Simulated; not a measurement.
Species: the boron ion B2+. Configuration: [He] 2s1. All-electron calculation, scalar-relativistic Kohn-Sham, LDA (Slater exchange, Perdew-Wang correlation), spin-unpolarised, spherical densities, finite nucleus; Fermi nuclear charge, rms radius 2.406 fm; without spin polarisation the odd electron is poorly described. Program: a radial shooting solver on a logarithmic mesh with Libxc functionals.

Normalised radial functions P(r) = r R(r), r in bohr:

| r | 1s | 2s |
|---|---|---|
| 0.02484 | 0.4546 | 0.1203 |
| 0.03035 | 0.5401 | 0.1429 |
| 0.03706 | 0.6380 | 0.1686 |
| 0.04527 | 0.7481 | 0.1974 |
| 0.05529 | 0.8694 | 0.2288 |
| 0.06753 | 0.9996 | 0.2620 |
| 0.08249 | 1.1343 | 0.2956 |
| 0.1007 | 1.2670 | 0.3270 |
| 0.1231 | 1.3884 | 0.3531 |
| 0.1515 | 1.4902 | 0.3694 |
| 0.1851 | 1.5504 | 0.3689 |
| 0.226 | 1.5601 | 0.3458 |
| 0.2761 | 1.5081 | 0.2933 |
| 0.3372 | 1.3892 | 0.2056 |
| 0.4118 | 1.2077 | 0.0799 |
| 0.503 | 0.9791 | -0.0816 |
| 0.6144 | 0.7299 | -0.2692 |
| 0.7504 | 0.4918 | -0.4646 |
| 0.9166 | 0.2936 | -0.6417 |
| 1.119 | 0.1514 | -0.7694 |
| 1.367 | 0.0653 | -0.8184 |
| 1.684 | 0.0216 | -0.7690 |
| 2.056 | 0.0057 | -0.6345 |
| 2.511 | 0.0011 | -0.4512 |
| 3.068 | 0.0001 | -0.2696 |
| 3.747 | 0.0000 | -0.1312 |
| 4.576 | 0.0000 | -0.0500 |
| 5.589 | 0.0000 | -0.0142 |

1s: eigenvalue -209.13 eV, 0 radial nodes, <r> = 0.331 bohr, 90 % of the charge inside 0.594 bohr. 2s: eigenvalue -31.333 eV, 1 radial node at r = 0.457 bohr, <r> = 1.65 bohr, 90 % of the charge inside 2.54 bohr.

Run time: the run behind this took 0.03 s (wall time) on one thread (processor not recorded).
